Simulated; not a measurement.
Initial-state core-level shifts of neutral meitnerium when its valence configuration changes from [Rn] 5f14 6d7 7s2. All-electron calculation, Dirac Kohn-Sham, PBE, spin-unpolarised, spherical densities, point nucleus; open shells are shared between the two j in proportion to 2j + 1. Program: a radial shooting solver on a logarithmic mesh with Libxc functionals. Shifts are changes of the shell-averaged eigenvalues in eV (positive: less bound).

5f14 6d6 7s2 7p1: 4s -3.819; 5d -3.815; 6s -3.789; 6p -3.612
5f14 6d9: 4s +2.668; 5d +2.687; 6s +2.671; 6p +2.390
5f13.5 6d7 7s2 7p0.5: 4s -6.186; 5d -5.464; 6s -3.999; 6p -3.240
5f14 6d7 7p2: 4s -4.102; 5d -4.090; 6s -4.087; 6p -4.081
5f12 6d9 7s2: 4s -17.111; 5d -13.998; 6s -8.026; 6p -5.331
5f11 6d10 7s2: 4s -25.964; 5d -21.062; 6s -11.952; 6p -7.921
5f14 6d7 7s1 7p1: 4s -2.185; 5d -2.179; 6s -2.179; 6p -2.182
5f14 6d7 7s1.5 7p0.5: 4s -1.143; 5d -1.140; 6s -1.140; 6p -1.144
5f14 6d6.5 7s2 7p0.5: 4s -1.928; 5d -1.927; 6s -1.917; 6p -1.836

Cost: 10 timed runs behind this needed 0.24 to 0.28 s of wall time each (median 0.27 s), on one thread (processor not recorded).
